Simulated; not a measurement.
Reactions of AlH6NSSi2, SMILES `[NH2][AlH][SiH]1[SiH2]S1`.

Gas-phase electronic energies from the program, PBE0-D4/def2-TZVP geometries. CCSD(T)/CBS adds triple-zeta CCSD(T) − MP2 to the extrapolated MP2 energy (def2 sets, frozen cores). This one scheme is used for every species. DFT in def2-TZVPP. B3LYP here is the variant with VWN-RPA as its local correlation; programs differ in this. For Br, Ga outer-core shells are correlated without core-valence functions, which leaves a few kJ/mol of doubt a bond. Scalar relativity is left out up to krypton. One conformer a species, not always the lowest.

```csv
reaction,CCSD(T)/CBS(def2) (eV)
`[NH2][AlH][SiH]1[SiH2]S1` + `C=C` → `C=[CH][AlH][NH2]` + `[SiH2]1[SiH2]S1`,0.27
`[NH2][AlH][SiH]1[SiH2]S1` + `[GaH3]` → `[NH2][AlH][GaH2]` + `[SiH2]1[SiH2]S1`,0.05
`[NH2][AlH][SiH]1[SiH2]S1` + HBr → `[NH2][AlH][Br]` + `[SiH2]1[SiH2]S1`,-1.46
`[NH2][AlH][SiH]1[SiH2]S1` + CH₃NH₂ → `C[NH][AlH][NH2]` + `[SiH2]1[SiH2]S1`,?
`[NH2][AlH][SiH]1[SiH2]S1` + CH₄ → `C[SiH]1[SiH2]S1` + `[NH2][AlH2]`,0.33
```

Q: Fill in the missing values. (Estimate.)

A: Computed: `[NH2][AlH][SiH]1[SiH2]S1` + CH₃NH₂ → `C[NH][AlH][NH2]` + `[SiH2]1[SiH2]S1`: -0.58 eV.

Largest T1 diagnostic: 0.014, for `[NH2][AlH][SiH]1[SiH2]S1`.

Wall-clock times of runs on species here (2 to 11 atoms): PBE0-D4/def2-TZVPP single point (13 runs), 0.25 to 6 s each on 2 to 4 threads; PBE0-D4/def2-TZVP vibrational analysis (12 runs), 1.7 s to 3.4 min each on 2 threads. They ran on various AMD EPYC, Arm Neoverse and Intel Xeon processors (where recorded). Some hosts were shared, and the program was a development build.
